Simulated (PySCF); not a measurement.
All of these have the formula C6H8O. Method: TDDFT B3LYP/def2-SVPD, vertical, gas phase, core orbitals frozen in the response in PySCF 2.14.0, density-fitted response routines. Geometries: GFN2-xTB; one conformer of each isolated species. Triplets are in the Tamm–Dancoff approximation. 'Strongest' means the level of largest summed f among the lowest 8 singlets; it needn't be the same kind of state in each.

Task: Rank by computed LUMO energy, highest first.
A. `C#CC[C@@H]1CCO1`
B. `C#CCCC(C)=O`
C. `C1=C(C/1=C\C)OC`
D. `C=C=C=CCOC`
E. `C=C[C@@H]1C=COC1`

Result: A (0.38 eV), C (0.11 eV), E (-0.27 eV), B (-0.91 eV), D (-1.72 eV).

```csv
SMILES,LUMO (eV),HOMO (eV),strongest (eV),T1 (eV),f (strongest),S1 mainly
C#CC[C@@H]1CCO1,0.38,-7.10,7.33,5.53,0.02,H→L (85%)
C/C=C1C=C/1OC,0.11,-5.22,6.44,3.49,0.25,H→L (97%)
C=C[C@@H]1C=COC1,-0.27,-6.11,6.71,3.98,0.10,H→L (95%)
C#CCCC(C)=O,-0.91,-7.16,6.40,3.93,0.04,H→L (89%)
C=C=C=CCOC,-1.72,-6.69,5.34,2.76,0.40,H-1→L (91%)
```

H and L stand for HOMO and LUMO.

- `C#CC[C@@H]1CCO1`: Löwdin shares by element: HOMO oxygen 49%, carbon 23% or more (atoms not listed hold the other 28%); LUMO carbon 45% or more (atoms not listed hold the other 55%).
- `C/C=C1C=C/1OC`: Löwdin shares by element: HOMO carbon 80% or more (atoms not listed hold the other 20%); LUMO carbon 65% or more, oxygen 11%, hydrogen 10% or more.
- `C=C[C@@H]1C=COC1`: Löwdin shares by element: HOMO carbon 56% or more, oxygen 28% (atoms not listed hold the other 16%); LUMO carbon 71% or more (atoms not listed hold the other 29%).
- `C#CCCC(C)=O`: Löwdin shares by element: HOMO oxygen 46%, carbon 30% or more (atoms not listed hold the other 24%); LUMO carbon 52% or more, oxygen 34%.
- `C=C=C=CCOC`: Löwdin shares by element: HOMO carbon 79% or more (atoms not listed hold the other 21%); LUMO carbon 82% or more (atoms not listed hold the other 18%).

Timing: 5 timed runs behind this (TDDFT B3LYP/def2-SVPD; inputs of 15 atoms) took 28 to 53 s of wall time each (median 33 s), on one thread of Intel Xeon 6975P-C (where recorded). Some hosts were shared with other jobs, which can slow a run.
